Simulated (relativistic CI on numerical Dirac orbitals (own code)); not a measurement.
Level scheme of Mt6+

Computed by Dirac-Coulomb-Breit CI, separate exchange-only KLI orbitals for each configuration, model QED (radiative potential, 1s self-energy scaled to tabulated hydrogen-like ionisation energies), unscaled Slater integrals (own radial code, finite nucleus).

CI space (outside the closed core [Xe] 4f14 5d10 6s2): 5f14.6p6.6d3, 5f14.6p6.6d2.7s, 5f14.6p6.6d2.6f, 5f14.6p6.6d2.7p, 5f14.6p6.6d.7s.7p, 5f14.6p5.6d4, 5f14.6p6.6d2.6g, 5f14.6p6.6d2.7d, 5f14.6p6.6d2.8s, 5f14.6p6.6d2.8p, 5f14.6p6.6d.6f.7s, 5f14.6p6.6d2.7f, 5f14.6p6.6d2.5g, 5f14.6p6.6d2.9s, 5f13.6p6.6d4, 5f14.6p6.6d2.9p, 5f14.6p5.6d3.6f, 5f13.6p6.6d3.7s, 5f13.6p6.6d3.5g, 5f14.6p5.6d3.7s, 5f14.6p6.6d.5g.6f, 5f14.6p6.6d.6f.6g, 5f14.6p6.6d.7s2, 5f14.6p6.6f.7s2, 5f14.6p6.7s2.7p, 5f14.6p6.6g.7s2, 5f14.6p6.7s2.7d, 5f14.6p6.6d.6f2, 5f14.6p6.6f2.7s, 5f14.6p6.6f3, 5f14.6p6.6f2.7p, 5f14.6p6.6f2.6g, 5f14.6p6.6f2.7d, 5f14.6p6.6d.7p2, 5f14.6p6.7s.7p2, 5f14.6p6.6f.7p2, 5f14.6p6.7p3, 5f14.6p6.6g.7p2, 5f14.6p6.7p2.7d, 5f14.6p6.6d.5g2, 5f14.6p6.5g2.7s, 5f14.6p6.5g2.6f, 5f14.6p6.5g2.7p, 5f14.6p6.5g2.6g, 5f14.6p6.5g2.7d, 5f14.6p6.6d.6g2, 5f14.6p6.6g2.7s, 5f14.6p6.6f.6g2, 5f14.6p6.6g2.7p, 5f14.6p6.6g3, 5f14.6p6.6g2.7d, 5f14.6p6.6d.5g.7s, 5f14.6p6.5g.7s2, 5f14.6p6.5g.6f.7s, 5f14.6p6.5g.7s.7p, 5f14.6p6.5g.6g.7s, 5f14.6p6.5g.7s.7d, 5f14.6p6.6d.6f.7p, 5f14.6p6.6f.7s.7p, 5f14.6p6.6f.6g.7p, 5f14.6p6.6f.7p.7d, 5f14.6p6.6d.6g.7s, 5f14.6p6.6f.6g.7s, 5f14.6p6.6g.7s.7p, 5f14.6p6.6g.7s.7d. Double excitations out of closed p, d and f shells are left out; levels of such configurations are missing from the list, as are those of other unlisted configurations, and high levels can miss mixing partners. These lack a partner that the ground configuration has and come out too high: 5f14.6p6.6d2.8s, 5f14.6p6.6d2.8p, 5f14.6p6.6d2.7f, 5f14.6p6.6d2.5g, 5f14.6p6.6d2.9s.

The lowest level is 5f14.6p6.6d3 4F_3/2, with 62 % of that term; Hund's rules for 5f14.6p6.6d3 give 4F with J = 3/2, in agreement.

```tsv
No.	Configuration	Term	J	E (cm⁻¹)	%	Next component (%)	Landé g	Lifetime (s)
1	5f14.6p6.6d3	4F	3/2	0.0	62	27 2D	0.609	
2	5f14.6p6.6d3	4F	5/2	16363.3	89	9 2D	1.047	7.61e-03
3	5f14.6p6.6d3	4P	3/2	22677.2	37	34 2P	1.244	8.04e-03
4	5f14.6p6.6d3	4F	7/2	23980.1	56	35 2G	1.106	9.94e-02
5	5f14.6p6.6d3	2G	9/2	26028.7	43	33 2H	1.096	1.10e+01
6	5f14.6p6.6d3	4P	1/2	26409.9	53	44 2P	1.748	2.15e-02
7	5f14.6p6.6d3	2G	7/2	41777.3	54	42 4F	1.044	3.11e-03
8	5f14.6p6.6d3	4P	5/2	41833.0	68	18 2D	1.434	1.25e-02
9	5f14.6p6.6d3	4F	9/2	44660.2	52	47 2H	1.132	5.41e-03
10	5f14.6p6.6d3	4P	3/2	48733.5	45	37 2D	1.191	2.17e-03
11	5f14.6p6.6d3	2P	1/2	48831.8	49	46 4P	1.588	4.09e-03
12	5f14.6p6.6d3	2H	11/2	53598.4	99	1 5f14.6p5.6d3.6f 2H	1.091	1.13e-02
13	5f14.6p6.6d3	2D	5/2	56363.8	84	7 4F	1.189	5.49e-03
14	5f14.6p6.6d3	2F	5/2	57168.8	62	21 4P	1.047	6.03e-03
15	5f14.6p6.6d3	2F	7/2	61178.0	85	9 2G	1.118	7.56e-03
16	5f14.6p6.6d2.7s	4F	3/2	67784.7	38	28 5f14.6p6.6d3 2P	0.886	2.87e-03
17	5f14.6p6.6d3	2G	9/2	68497.8	54	24 4F	1.125	2.27e-03
18	5f14.6p6.6d2.7s	4F	3/2	69623.9	48	21 5f14.6p6.6d3 2D	0.735	2.15e-03
19	5f14.6p6.6d2.7s	4F	5/2	75025.6	67	11 2F	1.041	1.53e-03
20	5f14.6p6.6d3	2D	3/2	86779.1	89	4 2P	0.856	2.05e-03
21	5f14.6p6.6d2.7s	4P	1/2	89293.3	81	14 2S	2.480	7.62e-04
22	5f14.6p6.6d2.7s	4F	7/2	90400.6	93	5 2F	1.229	1.19e-03
23	5f14.6p6.6d3	2D	5/2	90853.2	64	14 2F	1.162	1.27e-03
24	5f14.6p6.6d2.7s	4P	5/2	97389.1	28	27 4F	1.196	8.32e-04
25	5f14.6p6.6d2.7s	4P	3/2	100623.7	87	9 2D	1.609	8.08e-04
26	5f14.6p6.6d2.7s	4F	9/2	101157.6	71	27 2G	1.270	1.11e-03
27	5f14.6p6.6d2.7s	2F	5/2	106040.5	48	35 4P	1.146	6.06e-04
28	5f14.6p6.6d2.7s	2D	3/2	110133.8	54	22 2P	0.981	6.74e-04
29	5f14.6p6.6d2.7s	2G	7/2	111525.0	66	30 2F	0.970	7.56e-04
30	5f14.6p6.6d2.7s	2P	1/2	119165.9	77	10 4P	0.964	5.75e-04
```

Energies count from the lowest computed level; lifetimes are radiative, by E1, M1, E2 decay to levels of this space only.

The mean weight of the leading LS term, summed over parents, in these 30 levels is 63 %, and that of the leading jj configuration (from the same eigenvectors) 81 %, so jj coupling describes them better and the LS labels are nominal.

At this charge configurations can still be misplaced by up to about 7 % of their energy. Terms inside the open d or f shell come out 10 to 20 % too wide with unscaled integrals. Levels and lines within the n = 5 or 6 shells can be off by up to 10 % or somewhat more, and those that change n by about 2 %, since core polarisation is missing.

LS names give the leading component of a level, which can be under half, so a name can repeat, a term be missing and a line seem to break the LS rules.

The calculation behind this took 32 s on one thread of Arm Neoverse N1. The host was shared, so the time is rough.
